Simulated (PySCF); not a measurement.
An unknown is described by computed data only.

Formula: C2H11NSi3.

* 13C NMR: chemical shifts (computed TMS as zero) by class: 4.9 (2 C) ppm [GIAO PBE0/pcSseg-1]
* 1H NMR: chemical shifts (computed TMS as zero) by class: 5.44 (1 H), 4.84 (3 H), 4.81 (1 H), 4.70 (1 H), 0.93 (2 H), 0.87 (2 H), 0.54 (1 H) ppm [GIAO PBE0/pcSseg-1]
* Dipole: 0.94 D [B3LYP/def2-SVPD]
* Polarisability: 107.1 au [B3LYP/def2-SVPD]
* UV, first state: lowest singlet excitation: 5.69 eV (218 nm, f = 0.007) [TDDFT B3LYP/def2-SVPD]
* Triplet: lowest triplet excitation (Tamm–Dancoff): 5.46 eV [TDA B3LYP/def2-SVPD]
* NMR, other nuclei: isotropic shieldings of nuclei other than C and H, by class: 254 (1 N), 351 (1 Si), 395 (1 Si), 410 (1 Si) ppm [GIAO PBE0/pcSseg-1]
* UV, strongest line: among the 8 lowest singlet transitions: S2 at 6.15 eV (202 nm, f = 0.091) [TDDFT B3LYP/def2-SVPD]
* Rotational structure: rotational constants A, B, C: 3.030, 1.155, 1.046 GHz [GFN2-xTB]

The electronic properties come from PySCF, for the isolated species, density fitting. Levels stand in brackets. The structure is a single GFN2-xTB conformer in the gas phase; no vibrational or solvent corrections. GFN2-xTB frequencies show an imaginary mode (61i cm⁻¹), so this geometry is no minimum at that level. Each NMR value is the plain mean over a class of atoms that symmetry, rotation or inversion makes alike.

Q: Give a SMILES that accounts for the data.

A: Numbering: `[SiH3:1][NH:2][SiH:3]1[CH2:4][SiH2:5][CH2:6]1`. Its formula, C2H11NSi3, gives 1 degree of unsaturation: 1 ring and 0 π bonds in the structure found. 2 carbons fall into 1 class: ring sp3 carbon bound to silicon [C4/C6] (4.9 ppm, 2 C, up to 2.8 ppm apart in this geometry). Hydrogen classes from least to most shielded: 1 H on an SiH silicon, Si3 (5.44 ppm), 3 H on an SiH3 silicon, Si1 (4.84 ppm), 1 H on an SiH2 silicon, Si5 (4.81 ppm), 1 H on an SiH2 silicon, Si5 (4.70 ppm), 2 H on 2 like atoms (sp3 carbon bound to silicon), C4/C6 (0.93 ppm), 2 H on 2 like atoms (sp3 carbon bound to silicon), C4/C6 (0.87 ppm), 1 H on a nitrogen bridging silicon atoms, N2 (0.54 ppm). The other shieldings belong to: 254 ppm, nitrogen bridging silicon atoms [N2]; 351 ppm, SiH silicon [Si3]; 395 ppm, SiH2 silicon [Si5]; 410 ppm, SiH3 silicon [Si1]. The optimised geometry has point group C1 and is an asymmetric top. Structure: `C1[SiH2]C[SiH]1N[SiH3]`. Computed isomers that give other values at the same levels: `CN1[SiH2]C([SiH3])[SiH2]1` (13C chemical shifts (computed TMS as zero) by class: 34.8 (1 C), -12.6 (1 C) ppm). The assignments are read from this structure; whether some other isomer fits the data as well wasn't checked.

Shape of the structure used: `[SiH3:1][NH:2][SiH:3]1[CH2:4][SiH2:5][CH2:6]1`: Si1–N2–Si3–C4 -38°.

Wall times with 17 atoms in the input: TDDFT B3LYP/def2-SVPD, 26 s; PBE0/pcSseg-1 NMR shielding (2 runs), 47 to 77 s each. They ran on one thread of various AMD EPYC, Arm Neoverse and Intel Xeon processors. The times give a sense of scale, and aren't a controlled comparison. The hosts were shared with other jobs.
